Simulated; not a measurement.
Results of a calculation; reference values are marked as such.
Es35+, 64 electrons, occupied as [Kr] 4d10 4f14 5s2 5p2 (the NIST ground configuration).

Level of theory: Dirac Kohn-Sham, BLYP, spin-unpolarised, spherical densities, finite nucleus; open shells fill j = l - 1/2 first; Fermi nuclear charge, rms radius 5.85 fm (estimated from 0.836 A^(1/3) + 0.57 fm) (a radial shooting solver on a logarithmic mesh with Libxc functionals).

Energy parts (eV):
total: -908747.73
kinetic: 1165611.51
electron-nucleus: -2319685.06
Hartree: 259108.65
exchange-correlation: -13782.83

Orbitals (lengths in bohr, moments of r in powers of bohr; r(90%) holds 90 % of the orbital's charge):
\begin{tabular}{lrrr}
orbital & occ. & eigenvalue (eV) & r(90%) \\ \hline
1s1/2 & 2 & -139733.7 & 0.0228 \\
2s1/2 & 2 & -27760.95 & 0.0801 \\
2p1/2 & 2 & -26918.45 & 0.0688 \\
2p3/2 & 4 & -21364.71 & 0.0837 \\
3s1/2 & 2 & -7976.645 & 0.194 \\
3p1/2 & 2 & -7583.611 & 0.186 \\
3p3/2 & 4 & -6274.867 & 0.214 \\
3d3/2 & 4 & -5655.377 & 0.190 \\
3d5/2 & 6 & -5401.284 & 0.198 \\
4s1/2 & 2 & -2884.425 & 0.403 \\
4p1/2 & 2 & -2701.122 & 0.403 \\
4p3/2 & 4 & -2339.381 & 0.453 \\
4d3/2 & 4 & -2049.227 & 0.453 \\
4d5/2 & 6 & -1983.518 & 0.467 \\
4f5/2 & 6 & -1603.064 & 0.453 \\
4f7/2 & 8 & -1584.376 & 0.459 \\
5s1/2 & 2 & -1389.256 & 0.748 \\
5p1/2 & 2 & -1308.247 & 0.764 \\
5p3/2 & 0 & -1189.585 & 0.836 \\
\end{tabular}

The highest occupied level is 5p1/2 at -1308.2 eV. The density falls to 0.001 e/bohr^3 at r = 1.23 bohr. For comparison, the ionisation energy in NIST's Atomic Spectra Database is 1310 eV (theoretical). In exact Kohn-Sham theory the highest level is minus the ionisation energy, but local and semilocal functionals leave it too shallow, through self-interaction and a potential that decays too fast; potentials with the right tail come closer. Summed over all electrons, <r^2> = 5.068 bohr^2, which gives a Langevin (diamagnetic) susceptibility term of -4.01 x 10^-6 cm^3/mol.

Beside tabulated values, note that spin-unpolarised runs miss the spin-polarisation part of the exchange energy of open shells.

Cost: the calculation behind this needed 0.11 s of wall time on one thread (processor not recorded).
